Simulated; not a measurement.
Numerical settings for neutral thorium, [Rn] 6d2 7s2. Calculated with a radial shooting solver on a logarithmic mesh with Libxc functionals: scalar-relativistic Kohn-Sham, PBE, spin-polarised, spherical densities, point nucleus; open shells are filled with parallel spins first (spin-orbit coupling, left out, can overturn this in heavy ions). The defaults (mesh step 0.008 in ln r, mesh end at 40 bohr or more with all orbitals vanishing there, Anderson mixing 0.5 over 9 steps, residual threshold near 1e-9 with the energy settled to 1e-9 hartree or 1e-11 of itself, here a cap of 93 iterations) give E = -26447.630 hartree and 6d at -3.452 eV in 14 iterations. Run on one thread of a shared host, so times are rough (Arm Neoverse N1): 0.45 s of CPU time, 0.45 s wall, 14 iterations on 2728 mesh points. Changes against that run (0 stands for a change within the tolerance of the run):

setting                     iterations         converged  E (mhartree)  e(6d) (meV)  CPU (s)
mesh step in ln r 0.05              14               yes        +0.355       -0.016      0.1
mesh step in ln r 0.003             14               yes             0            0      1.1
mesh step in ln r 0.02              14               yes       +0.0012            0      0.2
mesh end (bohr) 3                   13  level above zero     +6.24e+03     +3.5e+04     0.35
mesh end (bohr) 8                   14               yes         +19.4         +579     0.42
residual threshold 0.1               9               yes             0       +0.229     0.34
residual threshold 1e-16            93                no             0            0      1.3
mixing 0.05                         20               yes             0            0     0.61
linear mixing, mixing 0.8           47               yes             0            0      1.3
linear mixing, mixing 0.05          93                no            -9        -19.6      2.7
mixing history 2                    20               yes             0            0     0.56
iteration cap 5                      5                no          +4.9        +41.5      0.2

Settled on a wrong energy, with an occupied level pushed above zero by the early mesh end: mesh end (bohr) 3 (+6.24 hartree). Apart from these: settings that end as converged yet miss the energy by more than 1 mhartree: mesh end (bohr) 8 (+0.0194 hartree). A mesh that ends early acts as a hard wall.
